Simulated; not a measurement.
All-electron atom: Ir I in [Xe] 4f14 5d7 6s2 (the NIST ground configuration).

All-electron calculation, scalar-relativistic Kohn-Sham, LDA (Slater exchange, VWN5 correlation), spin-polarised, spherical densities, finite nucleus; open shells are filled with parallel spins first (spin-orbit coupling, left out, can overturn this in heavy ions); Fermi nuclear charge, rms radius 5.4032 fm. Program: a radial shooting solver on a logarithmic mesh with Libxc functionals.

Energy parts (eV):
| part | energy |
|---|---|
| total | -484747.43 |
| kinetic | 538540.26 |
| electron-nucleus | -1202875.59 |
| Hartree | 188732.56 |
| exchange-correlation | -9144.66 |

Orbitals (lengths in bohr, moments of r in powers of bohr; <r^-3> diverges for s and p1/2; r(90%) holds 90 % of the orbital's charge):
1s up: occ. 1; eigenvalue (eV) -76038.06; <1/r> 92.08; r(90%) 0.0318
1s down: occ. 1; eigenvalue (eV) -76038.05; <1/r> 92.08; r(90%) 0.0318
2s up: occ. 1; eigenvalue (eV) -13303.98; <1/r> 21.57; r(90%) 0.114
2s down: occ. 1; eigenvalue (eV) -13303.81; <1/r> 21.57; r(90%) 0.114
2p up: occ. 3; eigenvalue (eV) -11566.39; <1/r> 19.35; <r^-3> 23020; r(90%) 0.108
2p down: occ. 3; eigenvalue (eV) -11566.24; <1/r> 19.35; <r^-3> 23020; r(90%) 0.108
3s up: occ. 1; eigenvalue (eV) -3111.276; <1/r> 7.994; r(90%) 0.280
3s down: occ. 1; eigenvalue (eV) -3111.190; <1/r> 7.994; r(90%) 0.280
3p up: occ. 3; eigenvalue (eV) -2602.949; <1/r> 7.334; <r^-3> 5212; r(90%) 0.286
3p down: occ. 3; eigenvalue (eV) -2602.857; <1/r> 7.334; <r^-3> 5212; r(90%) 0.286
3d up: occ. 5; eigenvalue (eV) -2041.300; <1/r> 6.916; <r^-3> 657.3; r(90%) 0.269
3d down: occ. 5; eigenvalue (eV) -2041.168; <1/r> 6.916; <r^-3> 657.2; r(90%) 0.269
4s up: occ. 1; eigenvalue (eV) -663.0042; <1/r> 3.418; r(90%) 0.608
4s down: occ. 1; eigenvalue (eV) -662.8226; <1/r> 3.418; r(90%) 0.608
4p up: occ. 3; eigenvalue (eV) -496.1432; <1/r> 3.095; <r^-3> 1240; r(90%) 0.655
4p down: occ. 3; eigenvalue (eV) -495.9603; <1/r> 3.095; <r^-3> 1240; r(90%) 0.654
4d up: occ. 5; eigenvalue (eV) -290.8800; <1/r> 2.766; <r^-3> 135.4; r(90%) 0.716
4d down: occ. 5; eigenvalue (eV) -290.6615; <1/r> 2.767; <r^-3> 135.5; r(90%) 0.715
4f up: occ. 7; eigenvalue (eV) -62.6047; <1/r> 2.315; <r^-3> 24.99; r(90%) 0.871
4f down: occ. 7; eigenvalue (eV) -62.2715; <1/r> 2.318; <r^-3> 25.06; r(90%) 0.867
5s up: occ. 1; eigenvalue (eV) -98.7671; <1/r> 1.378; r(90%) 1.40
5s down: occ. 1; eigenvalue (eV) -97.4799; <1/r> 1.384; r(90%) 1.40
5p up: occ. 3; eigenvalue (eV) -55.5893; <1/r> 1.166; <r^-3> 199.1; r(90%) 1.65
5p down: occ. 3; eigenvalue (eV) -54.0292; <1/r> 1.171; <r^-3> 201.4; r(90%) 1.65
5d up: occ. 5; eigenvalue (eV) -8.0680; <1/r> 0.7765; <r^-3> 10.88; r(90%) 2.68
5d down: occ. 2; eigenvalue (eV) -6.4432; <1/r> 0.7645; <r^-3> 10.61; r(90%) 2.79
6s up: occ. 1; eigenvalue (eV) -6.9570; <1/r> 0.4484; r(90%) 4.22
6s down: occ. 1; eigenvalue (eV) -6.1181; <1/r> 0.4304; r(90%) 4.42

The highest occupied level is 6s down at -6.118 eV. For comparison, the ionisation energy in NIST's Atomic Spectra Database is 8.967 eV (measured). In exact Kohn-Sham theory the highest level is minus the ionisation energy, but local and semilocal functionals leave it too shallow, through self-interaction and a potential that decays too fast; potentials with the right tail come closer. Summed over all electrons, <r^2> = 64.98 bohr^2, which gives a Langevin (diamagnetic) susceptibility term of -51.5 x 10^-6 cm^3/mol. The spin density at the nucleus is 0.52 e/bohr^3 (1s -0.22, 2s -1.09, 3s -0.08, 4s 0.72, 5s -11.87, 6s 13.05). Spin moment in Bohr magnetons: 3. The electron density at the nucleus is 1.94e+06 e/bohr^3 (large components only). The density falls to 0.001 e/bohr^3 at r = 4.52 bohr.

Time and hardware: the calculation behind this needed 0.26 s (wall time) on one thread (processor not recorded).
